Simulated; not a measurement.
Results of a calculation; reference values are marked as such.
Successive ionisation energies (eV) of one element, from differences of total energies of ions in their ground configurations, starting at charge 44: 2186.1, 2262.5, 2339.7, 2417.7, 2787.2, 2858.9, 2931.0, 3003.3, 3075.9, 3167.7, 3242.5, 3317.6, 3392.9, 3468.5, 3758.5, 3829.7, 3900.1, 3991.2, 4063.7, 4135.2, 4323.9, 4401.9. Code: a radial shooting solver on a logarithmic mesh with Libxc functionals. Model: non-relativistic Kohn-Sham, PBE, spin-polarised, spherical densities, point nucleus; open shells are filled with parallel spins first (spin-orbit coupling, left out, can overturn this in heavy ions); relativity is left out, which matters for an element this heavy. Which element is it?

Answer. Plutonium (Z = 94). The first species listed is Pu44+ in [Kr] 4d10 4f4, the last Pu65+ in [Ar] 3d10 4s1.

Timing: 23 timed runs behind this needed 0.1 to 0.17 s of wall time each (median 0.14 s), on one thread (processor not recorded).
